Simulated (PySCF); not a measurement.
Isomers of C5H6F3P, mass 154.016 u with the commonest isotopes. Theory: CAM-B3LYP/def2-SVPD in PySCF (dipole) on a GFN2-xTB geometry, gas phase. One conformer each, none proved a minimum here; rigid rotors.

**Question.** Order these by dipole moment, smallest first.
A. `[F:1][C:2]([F:3])([F:4])[C:5]1=[CH:6][CH2:7][PH:8][CH2:9]1` with C5–C6–C7–P8 15°, C6–C7–P8–C9 -19°, C7–P8–C9–C5 19°, C2–C5–C9–P8 167°
B. `CC1=C(C(F)(F)F)P1C`
C. `[CH3:1]/[CH:2]=[CH:3]/[P:4]=[CH:5]/[C:6]([F:7])([F:8])[F:9]` with C2–C3–P4–C5 180°

**Answer.** A (2.28 D), B (3.35 D), C (5.09 D).

**Question.** Order these by out-of-plane moment Σ m c² = (Ia + Ib − Ic)/2, smallest first.
A. `FC(F)(C1P(C)C=1C)F`
B. `[CH3:1]/[CH:2]=[CH:3]/[P:4]=[CH:5]/[C:6]([F:7])([F:8])[F:9]` with C2–C3–P4–C5 180°
C. `[F:1][C:2]([F:3])([F:4])[C:5]1=[CH:6][CH2:7][PH:8][CH2:9]1` with C5–C6–C7–P8 15°, C6–C7–P8–C9 -19°, C7–P8–C9–C5 19°, C2–C5–C9–P8 167°

**Answer.** B (45.35 u·Å²), C (51.07 u·Å²), A (76.48 u·Å²).

**Question.** Order these by rotational constant A, largest first.
A. `[F:1][C:2]([F:3])([F:4])[C:5]1=[CH:6][CH2:7][PH:8][CH2:9]1` with C5–C6–C7–P8 15°, C6–C7–P8–C9 -19°, C7–P8–C9–C5 19°, C2–C5–C9–P8 167°
B. `CC1=C(C(F)(F)F)P1C`
C. `[CH3:1]/[CH:2]=[CH:3]/[P:4]=[CH:5]/[C:6]([F:7])([F:8])[F:9]` with C2–C3–P4–C5 180°

**Answer.** C (4233 MHz), A (2886 MHz), B (1881 MHz).

```json
{"SMILES": "CC1=C(C(F)(F)F)P1C", "point group": "C1", "Ia (u·Å²)": "268.74", "Ib (u·Å²)": "509.92", "Ic (u·Å²)": "625.69", "κ": "-0.66", "μa (D)": "2.81", "μb (D)": "1.53", "μc (D)": "1.01"}
{"SMILES": "FC(F)(F)C1=CCPC1", "point group": "C1", "Ia (u·Å²)": "175.10", "Ib (u·Å²)": "599.44", "Ic (u·Å²)": "672.39", "κ": "-0.91", "μa (D)": "1.99", "μb (D)": "1.11", "μc (D)": "0.03"}
{"SMILES": "C/C=C/P=C/C(F)(F)F", "point group": "Cs", "Ia (u·Å²)": "119.40", "Ib (u·Å²)": "990.34", "Ic (u·Å²)": "1019.04", "κ": "-0.99", "μa (D)": "5.01", "μb (D)": "0.93", "μc (D)": "0.00"}
```

Timing: 3 timed runs behind this (TDDFT CAM-B3LYP/def2-SVPD; inputs of 15 atoms) needed 68 s to 2.5 min of wall time each, on one thread of Arm Neoverse V1 (where recorded). Some hosts were shared, so the times are rough.
